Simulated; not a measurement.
Species: Mt+. Configuration: [Rn] 5f14 6d(up 3.5, down 3.5) 7s(up 0.5, down 0.5) (fractional occupations, a model configuration).

All-electron calculation, scalar-relativistic Kohn-Sham, r2SCAN, spin-polarised, spherical densities, finite nucleus; meta-GGA in the generalised Kohn-Sham scheme; Fermi nuclear charge, rms radius 6.02 fm (estimated from 0.836 A^(1/3) + 0.57 fm). Program: a radial shooting solver on a logarithmic mesh with Libxc functionals.

Energy parts (eV):
| part | energy |
|---|---|
| total | -1186264.90 |
| kinetic | 1534476.91 |
| electron-nucleus | -3128785.99 |
| Hartree | 425651.30 |
| exchange-correlation | -17607.11 |

Orbitals (lengths in bohr, moments of r in powers of bohr; r(max) is where P^2 peaks):
orbital  occ.  eigenvalue (eV)    r(max)      <r^2>       <r^4>
1s          2        -178658.7  0.005667  0.0001548   7.408e-08
2s          2        -35931.95   0.03617   0.002258   9.186e-06
2p          6        -27518.79   0.03305   0.002286  0.00001058
3s          2        -9576.714    0.1042    0.01463   0.0003253
3p          6        -7317.376    0.1118    0.01720   0.0004641
3d         10        -5859.858   0.09258    0.01465   0.0003724
4s          2        -2703.033    0.2311    0.06549    0.006106
4p          6        -1969.656    0.2561    0.08152    0.009606
4d         10        -1412.094    0.2588    0.08803     0.01173
4f         14        -883.2869    0.2192    0.08043     0.01094
5s          2        -684.2245    0.4637     0.2577     0.09209
5p          6        -444.2465    0.5270     0.3412      0.1640
5d         10        -243.8696    0.5806     0.4428      0.2890
5f         14         -59.3429    0.6530     0.7042      0.8685
6s          2        -122.2334    0.9341      1.123       1.787
6p          6         -60.4246     1.135      1.787       4.711
6d          7         -14.2386     1.522      4.194       30.79
7s          1         -15.7484     2.229      7.287       79.70

The highest occupied level is 6d at -14.239 eV. The electron density at the nucleus is 3.073e+07 e/bohr^3 (large components only). Summed over all electrons, <r^2> = 69.39 bohr^2, which gives a Langevin (diamagnetic) susceptibility term of -55 x 10^-6 cm^3/mol. The density falls to 0.001 e/bohr^3 at r = 4.17 bohr.

Run time: the calculation behind this took 0.32 s on one thread (processor not recorded).
